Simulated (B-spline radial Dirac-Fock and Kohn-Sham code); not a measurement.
# Levels of muonic ¹⁰⁷Ag

Nucleus: ¹⁰⁷Ag, uniformly charged sphere, rms radius 4.5454 fm (measured, Angeli and Marinova 2013).

Input file task.json (cfg lists n, l and occupation; rrms is the nuclear radius in fm):

```json
{"items": [{
  "Z": 47,
  "q": 0,
  "cfg": [[1, 0, 2], [2, 0, 2], [2, 1, 6], [3, 0, 2], [3, 1, 6], [3, 2, 10], [4, 0, 2], [4, 1, 6], [4, 2, 10], [5, 0, 1]],
  "A": 107,
  "rrms": 4.5454,
  "do": "muonic",
  "nuclei": [[107, 106.905092, 4.5454, "measured", "sphere"]]
}]}
```

Run with: `python xray2_run.py task.json out`

Method: the Dirac equation of a negative muon with reduced mass in the field of a spherical finite nucleus, with the Uehling potential to all orders; nuclear polarisation, deformation, hyperfine structure, self-energy, higher-order vacuum polarisation, relativistic recoil and electron screening are left out. Computed with a radial B-spline solver.

| level | binding (keV) | point nucleus, no QED (keV) | vacuum polarisation (keV) | ⟨r⟩ (fm) |
| --- | --- | --- | --- | --- |
| 1s1/2 | 4737 | 6402 | 32.535 | 10.7 |
| 2s1/2 | 1372 | 1613 | 6.828 | 36.9 |
| 2p1/2 | 1601 | 1613 | 8.961 | 26.2 |
| 2p3/2 | 1564 | 1564 | 8.374 | 27.0 |
| 3s1/2 | 637.5 | 711.3 | 2.313 | 79.5 |
| 3p1/2 | 706.8 | 711.3 | 2.784 | 66.3 |
| 3p3/2 | 696.4 | 696.6 | 2.641 | 67.4 |
| 3d3/2 | 698.9 | 696.6 | 2.256 | 56.2 |
| 3d5/2 | 694.2 | 692.0 | 2.199 | 56.8 |

Question: By how much does the finite nuclear size lower the 1s binding energy?

Answer: By 1697 keV, 26.51 % of the point-nucleus value (point value plus vacuum polarisation less the binding energy). The 1s orbit has ⟨r⟩ = 10.7 fm.
